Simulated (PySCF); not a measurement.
**NMR parameters of Cu(CNMe)(OH)**

Cu(CNMe)(OH), C2H4CuNO, point group C1.

Bonds: Cu1-C2 1.803 Å, Cu1-O8 1.777 Å, C2-N3 1.168 Å, N3-C4 1.405 Å. C4 carries H5, H6, H7; O8 carries H9.

GIAO calculations in PySCF on the PBE0-D3(BJ)/def2-SVP structure: isolated species, non-relativistic, equivalent atoms averaged; basis pcSseg-1 (pcSseg-2 on Cu).

(1) Give the isotropic shieldings (ppm) with B3LYP, PBE, PBE0.

(2) And the chemical shifts, against references computed in the same way?

(3) Which part of the shielding of Cu1 depends on the functional?

(4) What couplings does PBE/pcJ-1 (pcSseg-1 on Cu) give?

## Answers

(1) 
```csv
atoms,environment,B3LYP,PBE,PBE0
Cu1,"Cu bonded to C, O",648,503,688
O8,"oxygen bonded to Cu, H",332.4,302.9,340.3
N3,nitrogen bonded to 2 C,100.6,110.0,103.5
C2,"carbon bonded to Cu, N",30.6,41.4,34.7
C4,"carbon bonded to N, 3 H",153.1,153.9,158.1
H5/H6/H7,hydrogen on a carbon bonded to N,28.09,27.93,27.98
H9,hydrogen on an oxygen bonded to Cu,31.61,30.61,31.71
HOMO–LUMO gap (eV),–,4.63,2.91,5.10
```

(2) 
```
   atoms  nucleus, reference  B3LYP    PBE   PBE0
      O8            17O, H2O    1.6   31.7   -5.7
      N3            15N, NH3  162.9  155.1  162.2
      C2            13C, TMS  148.6  138.6  149.7
      C4            13C, TMS   26.2   26.2   26.3
H5/H6/H7             1H, TMS   3.29   3.27   3.28
      H9             1H, TMS  -0.23   0.58  -0.44
```

(3) Diamagnetic: B3LYP 2406, PBE 2405, PBE0 2406 ppm; paramagnetic: B3LYP -1758, PBE -1902, PBE0 -1718 ppm. The diamagnetic part, set mainly by inner electrons, hardly moves; the paramagnetic part goes with low-lying magnetically allowed excitations and carries the spread.

(4) 1J(C4,H5) = 136.9, 1J(O8,H9) = -57.8, 1J(C2,N3) = -30.0, 1J(N3,C4) = -15.3, 2J(H5,H6) = -14.4, 2J(C2,O8) = -6.7, 2J(N3,H5) = 2.3, 3J(C2,H5) = 3.0, 3J(N3,O8) = 2.4 Hz (averaged over equivalent pairs; isotopes 13C, 1H, 17O, 15N).

Experimental scales use liquid or dissolved standards, which lie at an offset from isolated NH3 (liquid NH3: subtract about 20 ppm) and H2O (liquid H2O: subtract about 36 ppm). Unscaled 15N shifts of sp2 nitrogen come out 20 to 40 ppm too high even then.

Wall time of the runs with 9 atoms in the input: B3LYP/pcSseg-1 Cu:pcSseg-2 NMR shielding, 13 s; PBE0/pcSseg-1 Cu:pcSseg-2 NMR shielding, 22 s; PBE/pcSseg-1 Cu:pcSseg-2 NMR shielding, 23 s; PBE/pcJ-1 Cu:pcSseg-1 indirect spin-spin coupling, 31 s. They ran on one thread of Arm Neoverse V1. This isn't a like-for-like benchmark. The hosts were shared with other jobs.
